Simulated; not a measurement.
A structure relaxed at PBE-D4/def2-SVP, charge 0, singlet:

```xyz
45

Mo   -0.200    0.215    0.020
C     0.989   -1.045   -0.206
H     1.739   -1.840   -0.349
O    -1.143    0.372   -1.602
C    -1.139   -0.230   -2.914
C    -1.417   -1.731   -2.770
C    -2.260    0.470   -3.693
C     0.228    0.019   -3.564
H    -1.447   -2.227   -3.762
H    -0.624   -2.207   -2.160
H    -2.391   -1.896   -2.266
H    -3.234    0.316   -3.187
H    -2.334    0.070   -4.725
H    -2.067    1.559   -3.750
H     1.028   -0.448   -2.955
H     0.429    1.107   -3.631
H     0.266   -0.408   -4.587
O     0.747    1.786    0.442
C     2.113    2.195    0.671
C     2.944    1.886   -0.579
C     2.052    3.706    0.936
C     2.649    1.439    1.894
H     3.997    2.203   -0.443
H     2.926    0.797   -0.788
H     2.528    2.417   -1.460
H     1.623    4.232    0.061
H     3.064    4.114    1.131
H     1.412    3.917    1.816
H     2.641    0.348    1.699
H     2.013    1.641    2.780
H     3.687    1.748    2.131
O    -1.312   -0.339    1.434
C    -1.440   -1.470    2.323
C    -1.707   -2.726    1.485
C    -0.147   -1.610    3.135
C    -2.633   -1.146    3.233
H    -1.838   -3.616    2.133
H    -2.625   -2.596    0.877
H    -0.856   -2.910    0.798
H     0.709   -1.792    2.455
H    -0.216   -2.454    3.851
H     0.052   -0.681    3.706
H    -3.551   -1.004    2.628
H    -2.443   -0.213    3.799
H    -2.812   -1.967    3.957
```

Task: Give its formula, name or SMILES.

Result: Mo(CH)(OtBu)3 (C₁₃H₂₈MoO₃).

Task: Summarise the bond lengths by kind (pairs closer than 1.2 times the sum of covalent radii, bridged metal pairs left out).

Result: 9 × C–C 1.53 Å; 3 × C–O 1.44 Å; 3 × Mo–O 1.88 Å; 1 × C–Mo 1.75 Å; 28 × C–H 1.10 to 1.11 Å. The metal has 4 neighbours: C 1.75 Å, O 1.88 Å, O 1.88 Å, O 1.88 Å.

In the def2 sets Mo takes a core potential; there is no spin–orbit coupling. The restricted singlet is unstable towards broken spin symmetry in Hartree–Fock (as tested in another run); at PBE-D4/def2-SVP this wasn't settled.

Time and hardware: the PBE-D4/def2-SVP relaxation behind this (45 atoms in its input) took 40 s on one NVIDIA H100 GPU, with 2 threads of AMD EPYC 7R13. The command was `dft run in.yaml --threads 2 --pin off --events-out ev --progress --plain --max-ram 32768MiB --backend cuda --devices 0, --max-vram 18GiB`. The host and GPU were shared, and the program was a development build.
